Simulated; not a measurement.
The numbers below are computed, except where a source is named.
Task: These are the eigenvalues of the occupied orbitals of an atom or ion with whole-number occupations (hartree). Code: a radial shooting solver on a logarithmic mesh with Libxc functionals. Model: scalar-relativistic Kohn-Sham, PBE, spin-polarised, spherical densities, finite nucleus; Fermi nuclear charge, rms radius of each element as measured or else 0.836 A^(1/3) + 0.57 fm.

1s down: -4261.386
1s up: -4261.386
2s up: -798.0467
2s down: -798.0466
2p up: -663.7806
2p down: -663.7805
3s up: -202.5895
3s down: -202.5822
3p up: -165.2905
3p down: -165.2830
3d up: -132.8006
3d down: -132.7948
4s up: -52.69053
4s down: -52.68579
4p up: -40.49673
4p down: -40.49281
4d up: -28.18370
4d down: -28.17944
4f up: -15.13506
4f down: -15.12815
5s up: -12.81716
5s down: -12.79275
5p up: -9.04829
5p down: -9.01522
5d up: -5.06353
5d down: -5.02113
6s up: -3.11192
6s down: -3.06688
6p up: -2.15349
6p down: -2.11825
5f up: -1.48305

Which element is it, and in what charge state? The configuration may be excited. Open shells, if any, are filled with parallel spins first.

Result: Z = 92, uranium, charge +4: U4+ in [Rn] 5f2. The list shows which subshells hold electrons but not how many an open one holds; the 1s level, -4261.4 hartree, gives Z - s = 92.3 by -(Z - s)^2/2, which with screening and relativity narrows Z to a few neighbours, and the depths of the outer levels then fix element, charge and occupations together.

Time and hardware: the calculation behind this took 0.34 s (wall time) on one thread (processor not recorded).
